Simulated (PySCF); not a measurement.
Input for PySCF:
```python
from pyscf import gto, scf, dft

mol = gto.M(
    atom='''
B    -0.00000000   -0.00000000    0.00000000
I     2.06079460   -0.36066386   -0.61755843
I    -0.76527340   -0.90866053    1.82948732
I    -1.29552119    1.26932438   -1.21192889
''',
    basis='sto-3g',
    spin=2,
    verbose=4,
)

mf = dft.UKS(mol)
mf.xc = 'hse06'
mf.kernel()
```

Problem. What does this run give for the nuclear repulsion energy, <S^2>, HOMO energy, Mulliken (on the basis functions themselves) charges in atom order?

Solution. 
```
Quantity                                                                                         Result
------------------------------------------------------------------  -----------------------------------
nuclear repulsion energy                                                                   1373.1425 Eh
<S^2>                                                                                             2.008
HOMO energy                                                                                    -1.11 eV
Mulliken (on the basis functions themselves) charges in atom order  B1 -0.19, I2 0.06, I3 0.06, I4 0.06
```

These values belong to the state on which the SCF converged, which isn't shown to be the lowest.
